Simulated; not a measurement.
Q: Cn, 112 electrons, occupied as [Rn] 5f14 6d10 7s2 (a chosen configuration; the ground configuration is not known). All-electron calculation, non-relativistic Kohn-Sham, LDA (Slater exchange, Perdew-Wang correlation), spin-polarised, spherical densities, point nucleus; relativity is left out, which matters for an element this heavy. Program: a radial shooting solver on a logarithmic mesh with Libxc functionals. Some entries of the table are withheld. Estimate them.

| orbital | occ. | eigenvalue (eV) | <r^2> (bohr^2) |
|---|---|---|---|
| 1s | 2 | -151063.8 | 0.0002429 |
| 2s | 2 | -27275.74 | 0.003676 |
| 2p | 6 | -26564.60 | (1) |
| 3s | 2 | (2) | 0.02151 |
| 3p | 6 | -6982.080 | 0.01943 |
| 3d | 10 | -6298.242 | 0.01444 |
| 4s | 2 | -2068.962 | 0.09047 |
| 4p | 6 | -1888.990 | 0.08905 |
| 4d | 10 | -1549.803 | 0.08443 |
| 4f | 14 | -1071.268 | 0.07172 |
| 5s | 2 | (3) | 0.3427 |
| 5p | 6 | -423.6853 | 0.3601 |
| 5d | 10 | -280.0713 | 0.4038 |
| 5f | 14 | -96.0642 | 0.5351 |
| 6s | 2 | -78.8886 | 1.505 |
| 6p | 6 | -52.7855 | (4) |
| 6d | 10 | -12.4911 | 3.222 |
| 7s | 2 | -5.1345 | 12.86 |

A: 
(1) 2p <r^2> (bohr^2): 0.002685
(2) 3s eigenvalue (eV): -7346.619
(3) 5s eigenvalue (eV): -502.5387
(4) 6p <r^2> (bohr^2): 1.786

Timing: the calculation behind this needed 0.28 s of wall time on one thread (processor not recorded).
